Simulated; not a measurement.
Intended: HN (SMILES [NH]), triplet, geometry from GFN2-xTB, the program with MP2/6-31G*.

The input:
Input:
```yaml
crystal:
  periodic: [false, false, false]
  atoms:
    - {symbol: N, position_ang: [-0.00000000, -0.00000000, -0.12795743]}
    - {symbol: H, position_ang: [0.00000000, 0.00000000, 0.89570199]}
basis:
  gaussian:
    orbitals: 6-31G*
magnetization: {spin_polarized: true, initial_magnetization: 2}
correlation: {method: mp2}
accuracy: tight
```

The log (banner, timings and long lists left out):

```
Error: YAML parse error: error: line 11 column 1: unknown variant `tight`, expected one of low, medium, high
  --> <input>:11:1
   |
 9 | magnetization: {spin_polarized: true, initial_magnetization: 2}
10 | correlation: {method: mp2}
11 | accuracy: tight
   | ^ unknown variant `tight`, expected one of low, medium, high
```

**Question.** Diagnose this run.

**Answer.** accuracy has a value that isn't offered. The program stops before any SCF cycle: `Error: YAML parse error: error: line 11 column 1: unknown variant 'tight', expected one of low, medium, high`. Mend: low, medium or high.
```diff
 correlation: {method: mp2}
-accuracy: tight
```
The mended run converges to -55.05859 Eh.
